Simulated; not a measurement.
`CN(C)[SiH]([SiH3])Cl` + `CCCN` → `CCCNC` + `CN[SiH]([SiH3])Cl`  (substitution at a C–N bond)

Calculated with an electronic-structure code (gas phase, PBE0-D4/def2-TZVP geometries, no zero-point term in ΔE). CCSD(T)/CBS adds triple-zeta CCSD(T) − MP2 to the extrapolated MP2 energy (def2 sets, frozen cores). Functionals use def2-TZVPP. One conformer a species, not always the lowest.

```csv
level,ΔE (kcal/mol)
PBE0-D4,0.7
ωB97X-V,0.4
ωB97M-V,0.6
SCS-MP2/def2-TZVPP,0.9
CCSD/def2-TZVPP,0.7
CCSD(T)/def2-TZVPP,1.0
MP2/def2-QZVPP,1.1
CCSD/CBS(def2),0.4
```

Problem. What does CCSD(T)/CBS give? (Best estimate.)

Solution. The calculation gave: +0.8 kcal/mol. The listed levels differ from it by -0.1, -0.4, -0.2, 0.1, -0.1, 0.2, 0.3, -0.4 kcal/mol.

Largest T1 diagnostic among the species: 0.011.

In def2-TZVPP, CCSD(T) changes the Hartree–Fock value by +1.7 kcal/mol (the triples alone add +0.4 kcal/mol) and MP2 changes it by +1.9 kcal/mol. The D4 term adds +0.7 kcal/mol with B3LYP and +0.4 kcal/mol with PBE0; it sums over pairs of atoms, weighted by their polarisabilities, and B3LYP, whose exchange is more repulsive, gets the larger term.

B3LYP here is the variant with VWN-RPA as its local correlation; programs differ in this.

CCSD(T)/CBS has its own doubt, a few kJ/mol and more with outer-core shells, so smaller differences from it don't rank the levels.

Wall-clock times of runs on species here (13 to 16 atoms): PBE0-D4/def2-TZVPP single point (4 runs), 2.2 to 10 s each; PBE0-D4/def2-TZVP vibrational analysis (3 runs), 2.6 to 9.1 min each. They ran on 4 to 8 threads of Arm Neoverse V2 or Intel Xeon Platinum 8581C (where recorded). Some hosts were shared with other jobs. The program was a development build.
